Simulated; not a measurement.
Relaxation path of C5H11Si (intended: SMILES C=[C][Si](C)(C)C) (torsions set: C1-C2-Si3-C4 = 180 deg, C4-Si3-C5-H12 = -60 deg). Calculation: PBE-D3(BJ)/def2-TZVP, unrestricted.

SMILES: [Si](C)([C]=C)(C)C
```xyz
17

C      2.1594     1.8893    -0.3189
C      1.0436     1.2597    -0.1548
Si    -0.1942    -0.0828     0.0446
C     -1.9097     0.7229     0.2491
C     -0.1534    -1.1698    -1.5236
C      0.1764    -1.1984     1.5602
H      2.2225     2.9734    -0.3489
H      3.1231     1.3956    -0.4451
H     -2.6670    -0.0169     0.4910
H     -2.2191     1.2241    -0.6624
H     -1.9060     1.4613     1.0442
H     -0.8940    -1.9619    -1.4731
H     -0.3632    -0.5815    -2.4118
H      0.8183    -1.6354    -1.6600
H      0.3502    -0.6044     2.4522
H     -0.6493    -1.8733     1.7684
H      1.0626    -1.8021     1.3888
```
Charge 0, spin multiplicity 2.

Energy above the end point at the optimiser's evaluations (trial steps that it rejected included):

```
evaluation | kcal/mol
        1 | ############# 2.35
        2 | #### 0.63
        3 | ############### 2.61
        4 | ## 0.35
        5 | # 0.26
        6 | ############################## 5.35
        7 | # 0.22
        8 | # 0.20
        9 | # 0.19
       10 | ### 0.62
       11 | # 0.15
       12 | # 0.13
       13 | # 0.12
       14 | # 0.16
       15 |  0.09
       16 |  0.06
       17 | # 0.15
       18 |  0.08
       19 |  0.05
       20 |  0.03
       21 |  0.04
       22 |  0.02
       23 |  0.01
       24 |  0.00
       25 |  0.00
       26 |  0.00
       27 |  0.00
       28 |  0.00
```

Distances along the way (Å):

```csv
evaluation,Si3–C6,Si3–C5,C1–C2
1,1.92,1.91,1.29
6,1.90,1.89,1.23
11,1.89,1.88,1.31
17,1.88,1.88,1.31
22,1.88,1.88,1.31
28,1.88,1.88,1.31
```

Outcome: the intended bonds are there; minimum (Cs). <S²> = 0.76.
